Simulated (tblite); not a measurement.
Compound: C7H9F2 (doublet state).
Z-matrix (Å and degrees, GFN2-xTB geometry), rows numbered from 1:
```
C 
C   1  1.4970
C   2  1.4108  1  118.92
C   3  1.3499  2  126.13  1    -2.52
F   4  1.3449  3  119.82  2  -179.48
C   2  1.4239  1  119.10  3  -177.66
C   6  1.5056  2  119.11  1     7.44
C   6  1.3562  2  122.87  1  -172.46
F   8  1.3457  6  121.40  2  -179.06
H   1  1.0920  2  110.73  3    86.28
H   1  1.0863  2  110.51  3   -33.12
H   1  1.0856  2  111.47  3  -153.50
H   3  1.0791  2  118.53  1   179.09
H   4  1.0772  3  128.55  2    -0.33
H   7  1.0863  6  110.27  2   168.56
H   7  1.0894  6  110.58  2   -72.13
H   7  1.0874  6  110.69  2    48.22
H   8  1.0763  6  127.57  2     2.43
```

Computed geometry: GFN2-xTB, gas phase. This method treats the open shell by occupation alone, without spin polarisation.

Take the most abundant isotopes and a rigid rotor. The values belong to one conformer with, in the numbering `[CH3:1][C:2](/[CH:3]=[CH:4]/[F:5])/[C:6]([CH3:7])=[CH:8]/[F:9]`, C1–C2–C3–C4 -3°, C1–C2–C6–C7 7°.

(1) What are A, B and C (MHz)?

(2) Classify the top.

(3) Is it planar, by Δ = Ic − Ia − Ib?

(4) Give the other two planar moments, Paa and Pbb, and the rms extents of the mass along the axes.

(5) List the rotational levels J(Ka,Kc) to J = 3 (MHz).

(6) Estimate the classical rotational partition function at 25 K, 50 K and 200 K.

## Answers

(1) Ia = 186.80, Ib = 629.00, Ic = 807.46 u·Å²; 505379 MHz·u·Å²/I gives A = 2705, B = 803.5, C = 625.9 MHz.

(2) An asymmetric top: κ = (2 × 803.5 − 2705 − 625.9)/(2705 − 625.9) = -0.83.

(3) Not planar: Δ = Ic − Ia − Ib = -8.35 u·Å². For a rigid frame Δ = −2 Σ m c², so Σ m c² = 4.17 u·Å² lies off the ab plane: 3.37 from hydrogen and 0.80 from heavier atoms. The atom farthest from that plane is 0.99 Å away.

(4) Paa = Σ m a² = (Ib + Ic − Ia)/2 = 624.83 and Pbb = Σ m b² = (Ia + Ic − Ib)/2 = 182.63 u·Å². With the mass M = 131.07 u, the rms extents √(P/M) along a, b and c are 2.18, 1.18, 0.18 Å.

(5) Above 0(0,0):
J = 1: 1(0,1) 1429, 1(1,1) 3331, 1(1,0) 3509
J = 2: 2(0,2) 4276, 2(1,2) 6012, 2(1,1) 6545, 2(2,1) 12251, 2(2,0) 12263
J = 3: 3(0,3) 8517, 3(1,3) 10027, 3(1,2) 11092, 3(2,2) 16539, 3(2,1) 16598, 3(3,1) 26500, 3(3,0) 26501
The levels of one J sum to (2J + 1)J(J + 1)(A + B + C)/3.

(6) Point group C1, symmetry number σ = 1; q = (√π/σ)·√((kT/h)³/(ABC)), k/h = 20836.6 MHz/K: 18100 at 25 K, 51100 at 50 K, 409000 at 200 K.

For this open shell read J as N, the rotation without spin; fine and hyperfine splittings come on top. Its GFN2-xTB frequencies are all real (lowest 27 cm⁻¹). No vibrational averaging or centrifugal distortion is included, and the geometry carries the error of its method.

Wall time of the runs with 18 atoms in the input: GFN2-xTB harmonic vibrations run, 0.96 s; GFN2-xTB geometry optimisation, 1.1 s. They ran on one thread of Arm Neoverse N1. The times give a sense of scale, and aren't a controlled comparison. The hosts were shared, so the times are rough.
